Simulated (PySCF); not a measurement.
## One molecule, a ladder of functionals, a line

Molecule: SMILES CCO[BH2-][PH3+], C₂H₁₀BOP.

Bonds (- single, = double, # triple, : aromatic): C1-C2 1.512 Å, C2-O3 1.397 Å, O3-B4 1.426 Å, B4-P5 1.988 Å. C1 carries H6, H7, H8; C2 carries H9, H10; B4 carries H11, H12; P5 carries H13, H14, H15. Formal charges: B4 -1, P5 +1.

GIAO shieldings (ppm, equivalent atoms averaged) in PySCF 2.14.0 with density-fitted response routines on the PBE0-D3(BJ)/def2-SVP geometry, basis pcSseg-1, gas phase, non-relativistic:

```csv
functional,exact exchange (%),σ(C2),σ(O3),σ(B4)
BLYP,0,104.7,291.7,108.3
BP86,0,110.4,301.2,112.2
PBE,0,110.6,299.1,112.3
B3LYP,20,111.5,307.0,112.8
PBE0,25,118.4,316.6,117.4
BHandHLYP,50,119.9,323.8,118.5
HF,100,132.6,344.7,127.6
```

**Question.** Fit each shielding as a line in the percentage of exact exchange.

**Answer.** σ(C2) = 108.8 + 0.24 x (rms 2.4 ppm); σ(O3) = 298.7 + 0.48 x (rms 3.7 ppm); σ(B4) = 111.0 + 0.17 x (rms 1.6 ppm). The functionals also differ in their semilocal parts, which the line can't hold; Hartree–Fock has no correlation at all.

**Question.** What does the line predict for mPW1PW91 (25 %), and what does the run give?

**Answer.** σ(C2): 114.8 predicted, 117.7 computed; σ(O3): 310.7 predicted, 316.7 computed; σ(B4): 115.2 predicted, 117.2 computed ppm.

Timing: 8 timed runs behind this (inputs of 15 atoms) needed 4.9 to 16 s of wall time each (median 12 s), on one thread of Arm Neoverse V1 or Arm Neoverse V2. Of these: HF/pcSseg-1 NMR shielding, 4.9 s; mPW1PW91/pcSseg-1 NMR shielding, 12 s; PBE/pcSseg-1 NMR shielding, 15 s; BLYP/pcSseg-1 NMR shielding, 16 s. The times give a sense of scale, and aren't a controlled comparison. The hosts were shared, so the times are rough.
